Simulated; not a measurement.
cis-PdBr2(CNMe)2 (C₄H₆Br₂N₂Pd). The state is a triplet with charge 0. Geometry PBE0-D4/def2-SVP; atoms count from 1.

Cartesian coordinates in Å:
```
Pd -0.031 -0.393 1.814
Br 0.203 1.766 3.046
Br -0.290 -2.869 2.010
C -1.587 -0.126 0.552
N -2.525 -0.023 -0.127
C -3.682 0.082 -0.920
H -4.562 -0.210 -0.329
H -3.598 -0.583 -1.791
H -3.807 1.118 -1.265
C 1.566 -0.119 0.606
N 2.527 0.060 -0.023
C 3.711 0.280 -0.750
H 4.553 0.404 -0.054
H 3.611 1.190 -1.358
H 3.910 -0.578 -1.409
```

In the def2 sets Pd takes a core potential; there is no spin–orbit coupling. The name describes the singlet; other states may take another shape. At PBE0-D4/def2-TZVP a singlet of charge 0 lies 1.65 eV below the triplet, each at its own geometry.

(1) Estimate the Mulliken populations from the PBE0/def2-TZVP orbitals of the program.

(2) Where does the spin sit?

(3) And the Mayer bond orders between heavy atoms (over 0.3)?

Answers

(1) 
| atom | charge (e) | spin (α − β) | d electrons |
| --- | --- | --- | --- |
| Pd1 | 0.25 | 1.16 | 8.50 |
| Br2 | -0.43 | 0.26 | – |
| Br3 | -0.43 | 0.26 | – |
| C4 | -0.04 | 0.20 | – |
| N5 | 0.09 | -0.04 | – |
| C6 | -0.27 | 0.01 | – |
| H7 | 0.18 | 0.00 | – |
| H8 | 0.17 | 0.00 | – |
| H9 | 0.17 | 0.00 | – |
| C10 | -0.04 | 0.20 | – |
| N11 | 0.09 | -0.04 | – |
| C12 | -0.27 | 0.01 | – |
| H13 | 0.18 | 0.00 | – |
| H14 | 0.17 | 0.00 | – |
| H15 | 0.17 | 0.00 | – |
Mulliken values depend strongly on the basis.

(2) Summed by element: Pd 1.16, Br 0.52, C 0.42, N -0.09, H -0.01, of 2 unpaired in all. Largest on single atoms: Pd1 1.16, Br3 0.26, Br2 0.26.

(3) Pd1–Br2 0.92 (2.50 Å); Pd1–Br3 0.92 (2.50 Å); Pd1–C4 0.75 (2.02 Å); Pd1–C10 0.75 (2.02 Å); C4–N5 2.40 (1.16 Å); N5–C6 0.91 (1.41 Å); C10–N11 2.40 (1.16 Å); N11–C12 0.91 (1.41 Å).
